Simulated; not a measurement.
Program: an electronic-structure code. Geometries: PBE0-D4/def2-TZVP. ΔE: electronic, gas phase. CBS: MP2 limit from def2 TZ/QZ plus the TZ coupled-cluster correction, frozen cores. This one scheme is used for every species. Functionals use def2-TZVPP. HSE06 is defined as in plane-wave codes. One conformer a species, not always the lowest.

Consider the ligand exchange at a B–S bond: `FB(F)S` + CH₃OH → `COB(F)F` + H₂S.

```tsv
level	ΔE (eV)
r2SCAN0-D4	-0.76
HSE06-D4	-0.69
ωB97M-V	-0.76
r2SCAN	-0.72
HSE06	-0.69
HF/def2-TZVPP	-0.92
MP2/def2-TZVPP	-0.75
MP2/CBS(def2)	-0.73
```

Task: What does CCSD(T)/CBS give? (Estimate.)

Result: Computed: -0.76 eV. The listed levels differ from it by 0.00, 0.07, 0.00, 0.04, 0.07, -0.16, 0.01, 0.03 eV.

Largest T1 diagnostic among the species: 0.013.

At CCSD(T), def2-SVP lies −0.14 eV from the extrapolated value and def2-TZVPP −0.02 eV. From PBE to PBE0 (25 % exact exchange), in def2-TZVPP and without D4, ΔE moves by −0.06 eV.

CCSD(T)/CBS has its own doubt, a few kJ/mol and more with outer-core shells, so smaller differences from it don't rank the levels.

Wall-clock times of runs on species here (3 to 8 atoms): CCSD(T)/def2-SVP single point (4 runs), 0.15 to 4.2 s each; PBE0-D4/def2-TZVP vibrational analysis (4 runs), 2.9 s to 1.9 min each. They ran on 2 threads of AMD EPYC 7R13 (where recorded). Some hosts were shared with other jobs. The program was a development build.
